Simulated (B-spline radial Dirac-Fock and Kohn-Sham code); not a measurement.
EELS cross sections of the Tc M1 (3s) edge

System: the free technetium atom, configuration [Kr] 4d5 5s2. The computed values come from a B-spline atomic structure program: the first Born approximation with generalised oscillator strengths from a Dirac-Hartree-Slater potential (longitudinal and transverse terms; continuum final states only, so no white lines or fine structure). The edge is taken at 544.0 eV (tabulated value).

Edge shape dσ/dE in barn per eV:

```
E − edge (eV)  80 kV, 20 mrad  100 kV, 10 mrad  120 kV, 50 mrad
            1            8.43             5.35             9.48
            3            8.17             5.15             9.32
            6            7.86             4.91             9.13
           10            7.56             4.69             8.95
           15            7.29             4.49             8.86
           20            7.11             4.36             8.87
           30            6.85             4.17             8.95
           40            6.63             4.02             8.94
           50            6.40             3.87             8.81
           65            6.01             3.61             8.46
           80            5.62             3.36             8.06
          100            5.16             3.06             7.56
          125            4.66             2.74             6.96
          150            4.21             2.46             6.39
          200            3.44             1.98             5.37
          250            2.84             1.61             4.53
          300            2.36             1.32             3.83
```

For the first setting the maximum lies 1 eV above the edge. The intensity 300 eV above the edge is 28 % of the maximum.
